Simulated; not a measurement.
Species: Sg+. Configuration: [Rn] 5f14 6d3 7s2 (the NIST ground configuration).

Calculated with a radial shooting solver on a logarithmic mesh with Libxc functionals: Dirac Kohn-Sham, PBE, spin-unpolarised, spherical densities, finite nucleus; open shells fill j = l - 1/2 first; Fermi nuclear charge, rms radius 5.97 fm (estimated from 0.836 A^(1/3) + 0.57 fm).

Energy parts (eV):
total: -1108738.83
kinetic: 1495470.09
electron-nucleus: -2989179.08
Hartree: 402074.96
exchange-correlation: -17104.80

Orbitals (lengths in bohr, moments of r in powers of bohr; r(max) is where P^2 peaks):
1s1/2: occ. 2; eigenvalue (eV) -165124.4; <r^4> 8.828e-08; <r> 0.01088; r(max) 0.006081
2s1/2: occ. 2; eigenvalue (eV) -32679.61; <r^4> 0.00001101; <r> 0.04470; r(max) 0.03845
2p1/2: occ. 2; eigenvalue (eV) -31748.78; <r^4> 5.923e-06; <r> 0.03523; r(max) 0.02596
2p3/2: occ. 4; eigenvalue (eV) -23778.09; <r^4> 0.00001509; <r> 0.04757; r(max) 0.03692
3s1/2: occ. 2; eigenvalue (eV) -8616.490; <r^4> 0.0003930; <r> 0.1176; r(max) 0.1098
3p1/2: occ. 2; eigenvalue (eV) -8171.062; <r^4> 0.0003217; <r> 0.1093; r(max) 0.1004
3p3/2: occ. 4; eigenvalue (eV) -6268.436; <r^4> 0.0006321; <r> 0.1313; r(max) 0.1218
3d3/2: occ. 4; eigenvalue (eV) -5570.185; <r^4> 0.0003853; <r> 0.1122; r(max) 0.09254
3d5/2: occ. 6; eigenvalue (eV) -5223.333; <r^4> 0.0004606; <r> 0.1184; r(max) 0.09793
4s1/2: occ. 2; eigenvalue (eV) -2381.936; <r^4> 0.007492; <r> 0.2528; r(max) 0.2432
4p1/2: occ. 2; eigenvalue (eV) -2168.776; <r^4> 0.007322; <r> 0.2488; r(max) 0.2377
4p3/2: occ. 4; eigenvalue (eV) -1639.021; <r^4> 0.01318; <r> 0.2898; r(max) 0.2774
4d3/2: occ. 4; eigenvalue (eV) -1305.286; <r^4> 0.01279; <r> 0.2820; r(max) 0.2636
4d5/2: occ. 6; eigenvalue (eV) -1214.984; <r^4> 0.01483; <r> 0.2933; r(max) 0.2741
4f5/2: occ. 6; eigenvalue (eV) -775.6250; <r^4> 0.01285; <r> 0.2738; r(max) 0.2262
4f7/2: occ. 8; eigenvalue (eV) -749.7139; <r^4> 0.01377; <r> 0.2791; r(max) 0.2307
5s1/2: occ. 2; eigenvalue (eV) -583.1561; <r^4> 0.1150; <r> 0.5067; r(max) 0.4890
5p1/2: occ. 2; eigenvalue (eV) -491.3409; <r^4> 0.1288; <r> 0.5181; r(max) 0.4958
5p3/2: occ. 4; eigenvalue (eV) -346.9959; <r^4> 0.2344; <r> 0.6018; r(max) 0.5727
5d3/2: occ. 4; eigenvalue (eV) -212.9982; <r^4> 0.3350; <r> 0.6470; r(max) 0.5985
5d5/2: occ. 6; eigenvalue (eV) -192.0238; <r^4> 0.3955; <r> 0.6741; r(max) 0.6214
5f5/2: occ. 6; eigenvalue (eV) -39.6719; <r^4> 1.381; <r> 0.8528; r(max) 0.6977
5f7/2: occ. 8; eigenvalue (eV) -35.9739; <r^4> 1.573; <r> 0.8769; r(max) 0.7123
6s1/2: occ. 2; eigenvalue (eV) -98.2172; <r^4> 2.455; <r> 1.084; r(max) 1.001
6p1/2: occ. 2; eigenvalue (eV) -68.4680; <r^4> 3.621; <r> 1.182; r(max) 1.067
6p3/2: occ. 4; eigenvalue (eV) -43.3777; <r^4> 8.194; <r> 1.441; r(max) 1.277
6d3/2: occ. 3; eigenvalue (eV) -12.3941; <r^4> 46.80; <r> 2.096; r(max) 1.655
6d5/2: occ. 0; eigenvalue (eV) -10.8389; <r^4> 63.48; <r> 2.254; r(max) 1.765
7s1/2: occ. 2; eigenvalue (eV) -13.9303; <r^4> 118.4; <r> 2.815; r(max) 2.464

The highest occupied level is 6d3/2 at -12.394 eV. The density falls to 0.001 e/bohr^3 at r = 4.44 bohr. The electron density at the nucleus is 2.053e+07 e/bohr^3. Summed over all electrons, <r^2> = 71.77 bohr^2, which gives a Langevin (diamagnetic) susceptibility term of -56.8 x 10^-6 cm^3/mol. For comparison, the ionisation energy in NIST's Atomic Spectra Database is 17.1 eV (semi-empirical). In exact Kohn-Sham theory the highest level is minus the ionisation energy, but local and semilocal functionals leave it too shallow, through self-interaction and a potential that decays too fast; potentials with the right tail come closer.

Beside tabulated values, note that spin-unpolarised runs miss the spin-polarisation part of the exchange energy of open shells.

The run behind this needed 0.24 s of wall time on one thread (processor not recorded).
